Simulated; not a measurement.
`C[CH2][Ga]([F])[SH]` + `C=C(O)[SiH3]` → `C=C([SiH3])OC` + `[CH3][Ga]([F])[SH]`  (substitution at a C–C bond)

Isolated molecules relaxed with PBE0-D4/def2-TZVP; ΔE leaves out vibrations. CCSD(T)/CBS adds triple-zeta CCSD(T) − MP2 to the extrapolated MP2 energy (def2 sets, frozen cores). For Ga outer-core shells are correlated without core-valence functions, which leaves a few kJ/mol of doubt a bond. Scalar relativity is left out up to krypton. Each species was taken in one conformer, which may not be the lowest.

| species | CCSD/def2-TZVPP energy (Eh) |
| --- | --- |
| `C[CH2][Ga]([F])[SH]` | -2500.66945 |
| `C=C(O)[SiH3]` | -443.79384 |
| `C=C([SiH3])OC` | -483.01500 |
| `[CH3][Ga]([F])[SH]` | -2461.44169 |

(1) Work out ΔE.

Largest T1 diagnostic among the species: 0.013.

## Answers

(1) ΔE = (-483.01500) + (-2461.44169) − (-2500.66945) − (-443.79384) = 0.00660 Eh = +0.18 eV. CCSD(T)/CBS gives +0.22 eV.

In def2-TZVPP, CCSD(T) changes the Hartree–Fock value by +0.08 eV (the triples alone add −0.00 eV) and MP2 changes it by +0.10 eV.

Wall times of runs on species here (8 to 13 atoms): PBE0-D4/def2-TZVPP single point (4 runs), 2.4 to 5.5 s each; CCSD(T)/def2-TZVPP single point (4 runs), 82 s to 6.3 min each. They ran on 2 to 4 threads of Arm Neoverse V1 or Arm Neoverse V2. The hosts were shared with other jobs. The program was a development build.
